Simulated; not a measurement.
`[SiH3]C[CH2][GaH2]` + CH₃OH → `CO[CH2][GaH2]` + `C[SiH3]` at 500 K and 1 bar (substitution at a C–C bond).

Computed with an electronic-structure code on PBE0-D4/def2-TZVP structures; ΔE is electronic, products minus reactants. CCSD(T)/CBS adds triple-zeta CCSD(T) − MP2 to the extrapolated MP2 energy (def2 sets, frozen cores). This one scheme is used for every species. For Ga outer-core shells are correlated without core-valence functions, which leaves a few kJ/mol of doubt a bond. Scalar relativity is left out up to krypton. One conformer a species, not always the lowest.

```json
{"species": "`[SiH3]C[CH2][GaH2]`", "CCSD(T)/CBS energy (Eh)": "-2294.51635", "H − E (kJ/mol)": "295.5", "S (J/(mol·K))": "423.5"}
{"species": "CH₃OH", "CCSD(T)/CBS energy (Eh)": "-115.61712", "H − E (kJ/mol)": "157.0", "S (J/(mol·K))": "265.4"}
{"species": "`CO[CH2][GaH2]`", "CCSD(T)/CBS energy (Eh)": "-2079.37706", "H − E (kJ/mol)": "260.3", "S (J/(mol·K))": "415.5"}
{"species": "`C[SiH3]`", "CCSD(T)/CBS energy (Eh)": "-330.73916", "H − E (kJ/mol)": "189.7", "S (J/(mol·K))": "296.8"}
```

H − E and S are ideal-gas, rigid-rotor, harmonic terms from PBE0-D4/def2-TZVP, for one conformer and one mirror image of each species. 1 Eh = 2625.50 kJ/mol, R = 8.31446 J/(mol·K).

**Question.** By hand: ΔE, ΔH, ΔS and ΔG.

**Answer.** ΔE = (-2079.37706) + (-330.73916) − (-2294.51635) − (-115.61712) = 0.01725 Eh = 45.3 kJ/mol. Δ(H − E) = 260.3 + 189.7 − 295.5 − 157.0 = -2.5, so ΔH = 42.8 kJ/mol. ΔS = 415.5 + 296.8 − 423.5 − 265.4 = 23.4 J/(mol·K). ΔG = 42.8 − 500 × (23.4)/1000 = 31.1 kJ/mol.

**Question.** By hand: the equilibrium constant, and the temperature at which ΔG would vanish if ΔH and ΔS stayed fixed.

**Answer.** log₁₀ K = −ΔG/(RT ln 10) = -3.2. ΔG = 0 at ΔH/ΔS = 1829 K.

ΔH outweighs TΔS. A doubt of 5 kJ/mol in ΔE shifts log₁₀ K by 0.5 here. Other conformers and mirror images would add mixing entropy, several J/(mol·K) or more a flexible species. Modes under 60 cm⁻¹, often nearly free rotors, make the harmonic entropy too high. These are equilibria of isolated gas molecules and say nothing of rates. Largest T1 diagnostic: 0.012 (customary marks: 0.02 for closed shells, 0.045 for open ones).

Wall times of runs on species here (6 to 13 atoms): PBE0-D4/def2-TZVP relaxation (4 runs), 2.9 to 65 s each; PBE0-D4/def2-TZVP vibrational analysis (4 runs), 18 s to 3.8 min each. They ran on 2 to 4 threads of Arm Neoverse V1 or Arm Neoverse V2 (where recorded). Some hosts were shared with other jobs. The program was a development build.
